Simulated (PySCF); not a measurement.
Compound: C4H7FO2Si.
Structure used (GFN2-xTB), in Å, numbered top down from 1:
```
atom  x, y, z in Å
F1    -2.7882    0.4580    0.0105
C2    -1.4315    0.3994    0.1540
C3    -0.7866    1.5595    0.0998
O4     0.5349    1.7504    0.2173
Si5    1.8339    0.7755    0.0072
O6     1.4575   -0.8015   -0.0266
C7     0.2662   -1.3848   -0.4763
C8    -0.9263   -0.9890    0.3980
H9    -1.3454    2.4763   -0.0488
H10    2.4059    1.2001   -1.2687
H11    2.6565    0.9124    1.1916
H12    0.0775   -1.1119   -1.5207
H13    0.4123   -2.4683   -0.4181
H14   -1.7528   -1.6780    0.2152
H15   -0.6185   -1.0902    1.4438
```

Probes without a nucleus sit at each ring's centroid and 1 Å off its mean plane on both sides; NICS is minus the shielding there, NICSzz its component along the normal. Level: GIAO PBE0/pcSseg-1 (PySCF, non-relativistic, gas phase) on the GFN2-xTB geometry, one conformer.

Ring bond lengths (Å), with Mayer bond orders in brackets: C2–C3 1.328 (1.80), C3–O4 1.340 (0.95), O4–Si5 1.638 (0.91), Si5–O6 1.622 (1.00), O6–C7 1.401 (0.88), C7–C8 1.531 (1.04), C8–C2 1.497 (1.02).

Problem. Give the NICS values of each ring in ppm.

Solution. 
```json
{"ring": "C2–C3–O4–Si5–O6–C7–C8", "type": "7-membered ring with 2 O and Si; formal bonds 1 double, 6 single", "NICS(0)": "-1.1", "NICS(1), two faces": "-0.7 / -0.8", "NICS(1)zz, two faces": "2.9 / 3.1", "rms pucker (Å)": "0.21", "centre to ring atoms, mean (Å)": "1.66"}
```

Problem. What do they say, and how far can they be read as aromaticity?

Solution. 
- C2–C3–O4–Si5–O6–C7–C8: mean NICS(1)zz 3.0 ppm, deshielded. Si5, C7, C8 have four or more neighbours, and the NICS criterion for π rings isn't applied.

Problem. At the second NICS(1) probe listed for ring C2–C3–O4–Si5–O6–C7–C8, 1 Å off the ring, what do the in-plane components average?

Solution. The isotropic value is a third of the trace: (3 × -0.8 − (3.1))/2 = -2.8 ppm.

Problem. How shielded are the nuclei of the rings and their hydrogens (means over atoms taken as equivalent)?

Solution. 
```tsv
atoms	environment	σ isotropic (ppm)	principal values of the symmetric part, first atom (ppm)
C2	vinylic C–F carbon	26.1	-51.3, 54.5, 75.0
C3	vinylic carbon bearing oxygen	49.9	-33.8, 79.4, 104.0
O4	silyl ether oxygen	251.3	182.6, 262.9, 308.3
Si5	oxygen-bound silicon	382.3	362.2, 387.3, 397.4
O6	silyl ether oxygen	270.5	214.8, 248.1, 348.7
C7	sp3 carbon bound to oxygen	119.3	94.7, 113.2, 150.1
C8	allylic carbon	146.6	129.7, 147.8, 162.1
H9	vinylic hydrogen	24.62	21.6, 25.0, 27.3
H10 (×2)	Si–H hydrogen	26.75	22.8, 24.6, 32.6
H12 (×2)	methylene hydrogen	27.45	23.4, 27.0, 32.2
H14 (×2)	methylene hydrogen	28.82	24.5, 28.7, 34.7
```

Cost: the PBE0/pcSseg-1 NMR shielding run behind this (15 atoms in its input) took 49 s of wall time on one thread of Arm Neoverse N1, with a peak memory of 0.81 GiB. The host was shared with other jobs.
